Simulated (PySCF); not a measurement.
The aim was a calculation of HfO2, charge -1, doublet, geometry from GFN2-xTB (such geometries of metal compounds can be far from the true shape) (the multiplicity is a formal guess) (core potentials on Hf) with PySCF with B3LYP/def2-SVP.

The PySCF input:
```python
from pyscf import gto, scf, dft

mol = gto.Mole()
mol.atom = '''
    Hf    0.079304   -0.000913    0.093590
    O     0.875300    0.281972   -1.462537
    O    -1.589040   -0.273759    0.620225
'''
mol.basis = 'def2-svp'
mol.ecp = {'Hf': 'def2-svp'}
mol.charge = 0
mol.spin = 1
mol.verbose = 4
mol.build()

mf = dft.UKS(mol)
mf.xc = 'b3lyp'
mf.kernel()
mf.analyze()
```

It wrote (shortened):

```
Traceback (most recent call last):
  File "input.py", line 14, in <module>
  File "site-packages/pyscf/gto/mole.py", line 2604, in build
  File "site-packages/pyscf/gto/mole.py", line 2392, in nelec
RuntimeError: Electron number 28 and spin 1 are not consistent
Note mol.spin = 2S = Nalpha - Nbeta, not 2S+1
```

### Question
What went wrong, and how is it mended?

### Answer
The charge was typed as 0. The program stops before any SCF cycle: `RuntimeError: Electron number 28 and spin 1 are not consistent`. Mend: charge=-1.
```diff
 mol.ecp = {'Hf': 'def2-svp'}
-mol.charge = 0
+mol.charge = -1
 mol.spin = 1
```
The mended run converges to -198.41527 Eh.
